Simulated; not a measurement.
`C[SiH2]C(F)Cl` + propene → `C=CCC(F)Cl` + `C[SiH3]`  (formal exchange of groups at a C–Si bond)

Isolated molecules relaxed with PBE0-D4/def2-TZVP; ΔE leaves out vibrations. CCSD(T)/CBS is the MP2 limit (def2-TZVPP, def2-QZVPP) plus CCSD(T) − MP2 in def2-TZVPP, frozen cores. This one scheme is used for every species. DFT in def2-TZVPP. One conformer a species, not always the lowest.

| level | ΔE (kcal/mol) |
| --- | --- |
| r2SCAN-D4 | 2.3 |
| HF/def2-TZVPP | 0.4 |
| CCSD(T)/def2-TZVPP | 0.7 |
| MP2/CBS(def2) | 1.3 |

Task: What does CCSD(T)/CBS give? (Best estimate.)

Result: The calculation gave: +1.5 kcal/mol. The listed levels differ from it by 0.8, -1.1, -0.8, -0.2 kcal/mol.

Largest T1 diagnostic among the species: 0.011.

From PBE to PBE0 (25 % exact exchange), in def2-TZVPP and without D4, ΔE moves by −0.9 kcal/mol.

CCSD(T)/CBS has its own doubt, a few kJ/mol and more with outer-core shells, so smaller differences from it don't rank the levels.

Wall-clock times of runs on species here (8 to 12 atoms): PBE0-D4/def2-TZVPP single point (4 runs), 0.7 to 4.2 s each; CCSD(T)/def2-TZVPP single point (4 runs), 3.9 s to 6.4 min each. They ran on 2 to 4 threads of Arm Neoverse V2 (where recorded). Some hosts were shared with other jobs. The program was a development build.
